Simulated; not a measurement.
Values are calculated unless marked as measured or tabulated.
Successive ionisation energies (eV) of one element, from differences of total energies of ions in their ground configurations, starting at charge 44: 2145.3, 2222.1, 2300.0, 2702.1, 2775.3, 2849.1, 2923.4, 2998.3, 3073.8, 3149.8, 3226.3, 3303.4, 3380.9, 3809.2, 3886.5, 3964.0, 4041.6, 4119.3, 4197.1, 4687.7, 4769.8, 7694.7. Level of theory: scalar-relativistic Kohn-Sham, PBE, spin-unpolarised, spherical densities, point nucleus (a radial shooting solver on a logarithmic mesh with Libxc functionals). Which element is it?

Answer. Neptunium (Z = 93). The first species listed is Np44+ in [Kr] 4d10 4f3, the last Np65+ in [Ar] 3d10.

Time and hardware: 23 timed runs behind this took 0.08 to 0.12 s of wall time each (median 0.1 s), on one thread (processor not recorded).
